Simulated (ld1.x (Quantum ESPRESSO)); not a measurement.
# Varying the TM semilocal potential for Np

Base potential:

```
Element                 : neptunium (Np)
Generator               : ld1.x (Quantum ESPRESSO) 7.5
Type                    : norm-conserving Troullier–Martins (semilocal form)
Functional              : PBE
Relativity              : scalar-relativistic
Frozen core             : [Xe] 4f14 5d10 6s2
Valence charge          : 13
Reference configuration : 5f4 6p6 6d1.5 7s1.5 7p0
Partial waves           : 7s (bound): rc 3.15 bohr; 6p (bound): rc 2.05 bohr; 6d (bound): rc 3.30 bohr; 5f (bound): rc 1.15 bohr
Local potential         : the f channel
Core correction         : none
```

Cutoffs, loose and tight: the cutoffs (Ry, on a coarse ladder) from which the occupation-weighted sum of valence levels, in a spherical-Bessel basis at the reference potential, stays within 10 and 1 mRy of its value at 400 Ry. They do not see the model core or the augmentation charge, which bear on the density cutoff. Test errors are all-electron minus pseudo excitation energies from the reference, over the configurations 5f4 6p6 6d1 7s2 7p0; 5f4 6p6 6d1 7s1 7p0; 5f4 6p6 6d1 7s0 7p0; 5f4 6p6 6d0 7s0 7p0; 5f4 6p5 6d1 7s2 7p0; 5f3 6p6 6d2 7s1 7p0; 5f3 6p6 6d2 7s2 7p0. A dash means not determined; rows that change the core or the reference have their own tests.

Cutoffs are not given where the Bessel-basis levels miss the radial ones by over 6 mRy, ghosts where they miss by over 20 mRy; a channel whose overlap is not positive is not tested.

A semilocal file is local in each channel, so a ghost entry of none says nothing of the separable form that plane-wave codes build from it.

```tsv
change	outcome	cutoff, loose	cutoff, tight	bound ghosts	largest test error (meV)
base	generated	140 Ry	160 Ry	none	-62
wave 5f (bound): rc 1.15 bohr becomes 5f (bound): rc 0.72 bohr	generated	–	–	not determined	-62
wave 5f (bound): rc 1.15 bohr becomes 5f (bound): rc 1.02 bohr	generated	160 Ry	200 Ry	none	-62
wave 5f (bound): rc 1.15 bohr becomes 5f (bound): rc 1.20 bohr	generated	140 Ry	160 Ry	none	-62
wave 5f (bound): rc 1.15 bohr becomes 5f (bound): rc 1.44 bohr	generated	110 Ry	140 Ry	none	-62
wave 5f (bound): rc 1.15 bohr becomes 5f (bound): rc 1.76 bohr	generated	90 Ry	100 Ry	none	-62
```

**Question.** What comes out with this change to the base: wave 5f (bound): rc 1.15 bohr becomes 5f (bound): rc 1.56 bohr?

**Answer.** outcome: generated; cutoff, loose: 100 Ry; cutoff, tight: 120 Ry; bound ghosts: none; largest test error (meV): -62.

**Question.** What comes out with this change to the base: wave 5f (bound): rc 1.15 bohr becomes 5f (bound): rc 1.30 bohr?

**Answer.** outcome: generated; cutoff, loose: 120 Ry; cutoff, tight: 140 Ry; bound ghosts: none; largest test error (meV): -62.

**Question.** What comes out with this change to the base: wave 5f (bound): rc 1.15 bohr becomes 5f (bound): rc 0.86 bohr?

**Answer.** outcome: generated; cutoff, loose: 300 Ry; cutoff, tight: over 300 Ry; bound ghosts: none; largest test error (meV): -62.

Reading the sweep of the f radius (base included, trends over the rows without a ghost): The loose cutoff falls from 300 Ry at 0.86 to 90 Ry at 1.76 bohr. A larger radius leaves more room for a smooth pseudo-wave, so fewer plane waves are needed; a smaller one forces it to follow the all-electron wave where it bends sharply. The median size of the test errors (rows with all tests solved) stays near 21.0 meV.

Time and hardware: 9 timed runs behind this took 2.5 to 4.8 s of wall time each (median 2.8 s), on one thread (processor not recorded).
